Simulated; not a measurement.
Gas-phase electronic energies from the program, PBE0-D4/def2-TZVP geometries. CBS: MP2 limit from def2 TZ/QZ plus the TZ coupled-cluster correction, frozen cores. DFT in def2-TZVPP. B3LYP here is the variant with VWN-RPA as its local correlation; programs differ in this. Each species was taken in one conformer, which may not be the lowest.

Reaction (ligand exchange at a B–O bond): `BO[SiH2]F` + `NCS` → `BNCS` + `O[SiH2]F`

```
             level  ΔE (kJ/mol)
          B3LYP-D4        -27.2
        r2SCAN0-D4        -27.5
RPA@PBE/def2-TZVPP        -23.6
    CCSD/CBS(def2)        -22.8
```

Task: What does CCSD(T)/CBS give? (Best estimate.)

Result: The calculation gave: -25.6 kJ/mol. The listed levels differ from it by -1.6, -1.9, 2.0, 2.8 kJ/mol.

Largest T1 diagnostic among the species: 0.013.

From BLYP to BHLYP (50 % exact exchange), in def2-TZVPP and without D4, ΔE moves by +7.3 kJ/mol. Leaving LDA and LC-ωPBE aside and taking each functional with its dispersion term where it has one, the values, not all of them listed here, spread over 13.7 kJ/mol, from PBE-D4 to BHLYP-D4. LDA lies −8.4 kJ/mol from PBE without D4.

CCSD(T)/CBS has its own doubt, a few kJ/mol and more with outer-core shells, so smaller differences from it don't rank the levels.

Wall-clock times of runs on species here (6 to 10 atoms): PBE-D4/def2-TZVPP single point (4 runs), 1.5 to 4 s each; PBE0-D4/def2-TZVP vibrational analysis (4 runs), 38 s to 2.9 min each. They ran on 2 threads of various Arm Neoverse and Intel Xeon processors (where recorded). Some hosts were shared, and the program was a development build.
